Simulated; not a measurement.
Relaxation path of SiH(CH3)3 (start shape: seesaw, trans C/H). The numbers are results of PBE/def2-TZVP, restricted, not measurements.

```xyz
14

Si    -0.3044    -0.5272     0.5080
H     -0.3044    -0.5272     1.9187
C     -0.3044    -0.5272    -1.3497
H      0.7231    -0.5272    -1.7136
H     -0.8181    -1.4170    -1.7136
H     -0.8181     0.3626    -1.7136
C      1.5533    -0.5272     0.5080
H      1.9172    -0.5272     1.5355
H      1.9172    -1.4170    -0.0058
H      1.9172     0.3626    -0.0058
C     -1.2332     1.0816     0.5080
H     -1.4152     1.3967    -0.5195
H     -2.1858     0.9518     1.0217
H     -0.6445     1.8417     1.0217
```
Charge 0, spin multiplicity 1.

Energy above the end point at the optimiser's evaluations (trial steps that it rejected included):

```
evaluation | kcal/mol
        1 | ############################## 74.35
        2 | ################# 43.22
        3 | ############ 29.09
        4 | ######## 18.95
        5 | ##### 11.73
        6 | ## 6.02
        7 | # 3.16
        8 | # 1.80
        9 |  1.04
       10 |  0.67
       11 |  0.38
       12 |  0.91
       13 |  0.08
       14 |  0.03
       15 |  1.21
       16 |  0.00
       17 |  0.00
       18 |  0.00
```

Distances along the way (Å):

| evaluation | Si1–H2 | Si1–C11 | Si1–C3 |
|---|---|---|---|
| 1 | 1.41 | 1.86 | 1.86 |
| 4 | 1.52 | 1.87 | 1.92 |
| 7 | 1.52 | 1.89 | 1.90 |
| 11 | 1.51 | 1.89 | 1.89 |
| 14 | 1.51 | 1.89 | 1.89 |
| 18 | 1.50 | 1.89 | 1.89 |

Outcome: the intended bonds are there, in a shape that is tetrahedral; minimum (C3v).
